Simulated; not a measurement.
The numbers below are computed, except where a source is named.
Species: Rn2+. Configuration: [Hg] 6p3 6f1 (not the ground configuration).

Code: a radial shooting solver on a logarithmic mesh with Libxc functionals. Model: scalar-relativistic Kohn-Sham, PBE, spin-unpolarised, spherical densities, finite nucleus; Fermi nuclear charge, rms radius 5.6915 fm.

Energy parts (eV):
total: -640701.92
kinetic: 734156.25
electron-nucleus: -1604802.57
Hartree: 241333.09
exchange-correlation: -11388.69

Orbitals (lengths in bohr, moments of r in powers of bohr; r(90%) holds 90 % of the orbital's charge):
orbital	occ.	eigenvalue (eV)	r(90%)	<r^2>
1s	2	-98579.03	0.0277	0.0003153
2s	2	-17974.93	0.0985	0.004753
2p	6	-15252.90	0.0947	0.004119
3s	2	-4428.828	0.239	0.03048
3p	6	-3658.692	0.248	0.03196
3d	10	-2919.024	0.233	0.02651
4s	2	-1076.189	0.510	0.1435
4p	6	-823.9032	0.552	0.1654
4d	10	-546.1806	0.592	0.1832
4f	14	-243.4964	0.639	0.1962
5s	2	-228.0461	1.09	0.6610
5p	6	-154.3679	1.25	0.8506
5d	10	-72.6629	1.58	1.308
6s	2	-46.3727	2.53	3.533
6p	3	-30.1584	3.12	5.284
6f	1	-5.5183	10.2	57.78

The highest occupied level is 6f at -5.518 eV. The density falls to 0.001 e/bohr^3 at r = 3.82 bohr.

The run behind this took 0.23 s (wall time) on one thread (processor not recorded).
